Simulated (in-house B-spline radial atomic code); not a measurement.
Ionisation energies along the 43-electron series, configuration 1s2 2s2 2p6 3s2 3p6 3d10 4s2 4p6 4d3/2(4) 4d5/2(3), as differences of self-consistent energies. Dirac energy differences include first-order Breit, QED and recoil terms. NIST's values go from ground level to ground level; the uncertainty of those that are theory runs from under 0.1 % in few-electron ions to several per cent in heavy many-electron ones. Computed with a B-spline radial code for spherical atoms: Dirac-Hartree-Fock, jj configuration that fills j = l - 1/2 first, finite nuclei.

A number in brackets counts the electrons of a j subshell.

| ion | configuration after | ionisation energy (eV) | IE/(q+1)² (eV) | -ε less Coulomb ΔSCF (eV) | Breit and QED recoil part (eV) | tabulated value (eV) | computed minus tabulated (eV) |
| --- | --- | --- | --- | --- | --- | --- | --- |
| Re32+ | [Kr] 4d3/2(4) 4d5/2(2) | 1347.9 | 1.2377 | 1.3428 | -0.4844 | 1349 | -1.1 |
| Os33+ | [Kr] 4d3/2(4) 4d5/2(2) | ? | ? | ? | ? | ? | ? |
| Ir34+ | [Kr] 4d3/2(4) 4d5/2(2) | ? | ? | ? | ? | ? | ? |
| Pt35+ | [Kr] 4d3/2(4) 4d5/2(2) | 1566.4 | 1.2087 | 1.3502 | -0.62517 | 1567 | -0.6 |
| Au36+ | [Kr] 4d3/2(4) 4d5/2(2) | 1642.7 | 1.2 | 1.3526 | -0.67695 | 1644 | -1.3 |
| Hg37+ | [Kr] 4d3/2(4) 4d5/2(2) | 1720.8 | 1.1917 | 1.3549 | -0.73123 | 1723 | -2.2 |
| Tl38+ | [Kr] 4d3/2(4) 4d5/2(2) | ? | ? | ? | ? | ? | ? |
| Pb39+ | [Kr] 4d3/2(4) 4d5/2(2) | 1882.0 | 1.1763 | 1.3593 | -0.8476 | 1884 | -2.0 |
| Bi40+ | [Kr] 4d3/2(4) 4d5/2(2) | 1965.2 | 1.1691 | 1.3614 | -0.90979 | 1967 | -1.8 |
| Po41+ | [Kr] 4d3/2(4) 4d5/2(2) | 2050.2 | 1.1622 | 1.3635 | -0.97474 | 2052 | -1.8 |
| At42+ | [Kr] 4d3/2(4) 4d5/2(2) | 2136.8 | 1.1557 | 1.3655 | -1.0425 | 2139 | -2.2 |
| Rn43+ | [Kr] 4d3/2(4) 4d5/2(2) | 2225.3 | 1.1494 | 1.3674 | -1.113 | 2227 | -1.7 |

Question: Fill in the row of Os33+.

Answer: ionisation energy (eV): 1419.0; IE/(q+1)² (eV): 1.2275; -ε less Coulomb ΔSCF (eV): 1.3453; Breit and QED recoil part (eV): -0.52894; tabulated value (eV): 1420; computed minus tabulated (eV): -1.0.

Question: Fill in the row of Ir34+.

Answer: ionisation energy (eV): 1491.8; IE/(q+1)² (eV): 1.2178; -ε less Coulomb ΔSCF (eV): 1.3478; Breit and QED recoil part (eV): -0.57585; tabulated value (eV): 1493; computed minus tabulated (eV): -1.2.

Question: Fill in the row of Tl38+.

Answer: ionisation energy (eV): 1800.5; IE/(q+1)² (eV): 1.1838; -ε less Coulomb ΔSCF (eV): 1.3571; Breit and QED recoil part (eV): -0.7881; tabulated value (eV): 1802; computed minus tabulated (eV): -1.5.

Timing: 24 timed runs behind this took 0.36 to 1.4 s of wall time each (median 0.58 s), on one thread (processor not recorded).
